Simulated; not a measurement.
These are the eigenvalues of the occupied orbitals of an atom or ion with whole-number occupations (eV). Method: Dirac Kohn-Sham, BLYP, spin-unpolarised, spherical densities, finite nucleus; Fermi nuclear charge, rms radius of each element as measured or else 0.836 A^(1/3) + 0.57 fm; computed with a radial shooting solver on a logarithmic mesh with Libxc functionals.

orbital  eigenvalue
1s1/2     -143854.0
2s1/2     -29111.92
2p1/2     -28258.22
2p3/2     -22404.73
3s1/2     -8746.960
3p1/2     -8348.502
3p3/2     -6961.506
3d3/2     -6335.961
3d5/2     -6068.535
4s1/2     -3446.549
4p1/2     -3260.578
4p3/2     -2861.216
4d3/2     -2568.708
4d5/2     -2495.106
4f5/2     -2118.368
4f7/2     -2096.677

Which element is it, and in what charge state? The configuration may be excited. Open shells, if any, fill j = l - 1/2 first.

Answer. Z = 100, fermium, charge +43: Fm43+ in [Kr] 4d10 4f11. The list shows which subshells hold electrons but not how many an open one holds; the 1s level, -5286.5 hartree, gives Z - s = 102.8 by -(Z - s)^2/2, which with screening and relativity narrows Z to a few neighbours, and the depths of the outer levels then fix element, charge and occupations together.

Timing: the calculation behind this took 0.11 s of wall time on one thread (processor not recorded).
